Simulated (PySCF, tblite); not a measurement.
Isomers of C6H5FNO (doublet state), one GFN2-xTB conformer each. Single-point energies are computed at B3LYP/pcH-1 (PySCF, gas phase, no added dispersion term), electronic only. GFN2-xTB treats the open shell by occupation alone, and not every SCF solution was tested for stability.

Question: Rank them by B3LYP/pcH-1 energy, lowest first (kcal/mol).
A. `[N:1]#[C:2][C@@H:3]1[CH:4][C@@H:5]([F:6])[O:7][CH:8]=[CH:9]1` (doublet state) with C2–C3–C4–C5 -143°, C3–C4–C5–F6 -78°, C4–C5–O7–C8 -38°, C5–O7–C8–C9 17°
B. `[CH3:1][C:2]([OH:3])[C@@:4]1([F:5])[CH:6]=[C:7]1[C:8]#[N:9]` (doublet state) with C1–C2–O3–H -1°, C1–C2–C4–F5 17°
C. `[N:1]#[C:2][C@@H:3]1[C:4]=[CH:5][O:6][C@@H:7]([F:8])[CH2:9]1` (doublet state) with C2–C3–C4–C5 -137°, C4–C5–O6–C7 -8°, C5–O6–C7–F8 -82°, O6–C7–C9–C3 -60°

Answer: A (0.0), C (12.9), B (32.9).

As drawn, the highest has a three-membered ring and an O–H bond, which the lowest lacks. GFN2-xTB itself gives, in the same order: 0.0, 9.8, 36.1. Both levels put the same isomer lowest; measured from each level's own lowest isomer, the values differ by up to 3.2 kcal/mol (C[C](O)[C@@]1(F)C=C1C#N: 36.1 against 32.9).

Q: What happens when harmonic zero-point energies from GFN2-xTB frequencies are added?

A: 
```
                      SMILES  ZPE (kcal/mol)  electronic (kcal/mol)  with ZPE (kcal/mol)
N#C[C@@H]1[CH][C@@H](F)OC=C1            59.3                    0.0                  0.0
 N#C[C@@H]1[C]=CO[C@@H](F)C1            60.6                   12.9                 14.2
     C[C](O)[C@@]1(F)C=C1C#N            57.1                   32.9                 30.7
```

The zero-point energies span 3.5 kcal/mol. The order is unchanged.

Wall times with 14 atoms in the input: PySCF (3 runs), 61 to 87 s each. They ran on one thread of Arm Neoverse V1 or Arm Neoverse V2. Each time covers all that its run computed. The hosts were shared with other jobs.
